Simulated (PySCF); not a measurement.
H2Cl3NTi (SMILES [NH2][Ti]([Cl])([Cl])[Cl]), singlet, geometry from GFN2-xTB (such geometries of metal compounds can be far from the true shape), with bond 2-1 at 1.5 times its length.

The PySCF input:
```python
from pyscf import gto, scf, dft

mol = gto.M(
    atom='''
Ti   -0.139371   -0.246005   -0.030698
Cl    2.792884   -0.478101   -1.276913
Cl    0.065581    0.326408    2.013463
Cl   -1.096754    1.401779   -0.990771
N    -1.071315   -1.793225   -0.215426
H    -0.793603   -2.602188   -0.774091
H    -1.974008   -1.999815    0.217317
''',
    basis='sto-3g',
    charge=0,
    spin=0,
    verbose=5,
)

mf = dft.RKS(mol)
mf.xc = 'pbe0'
mf.kernel()
mo_i, mo_e, stable_i, stable_e = mf.stability(internal=True, external=True, return_status=True, nroots=6, tol=1e-6)
print('internally stable:', stable_i, ' externally stable:', stable_e)
if not stable_e:
    umf = mf.to_uhf() if not hasattr(mf, 'xc') else mf.to_uks()
    umf.scf_summary = {}
    umf.kernel(umf.make_rdm1(mo_e, umf.mo_occ))
```

What does this run give for the HOMO energy, total energy, Mulliken (on the basis functions themselves) charges in atom order, nuclear repulsion energy, HOMO-LUMO gap?


| Quantity | Value |
|---|---|
| HOMO energy | -4.45 eV |
| total energy | -2261.0946 Eh |
| Mulliken (on the basis functions themselves) charges in atom order | Ti1 0.85, Cl2 -0.44, Cl3 -0.20, Cl4 -0.20, N5 -0.46, H6 0.23, H7 0.22 |
| nuclear repulsion energy | 491.0995 Eh |
| HOMO-LUMO gap | 3.92 eV |

Roughly what does it cost on one core?

about 50 core-seconds (a rough figure).
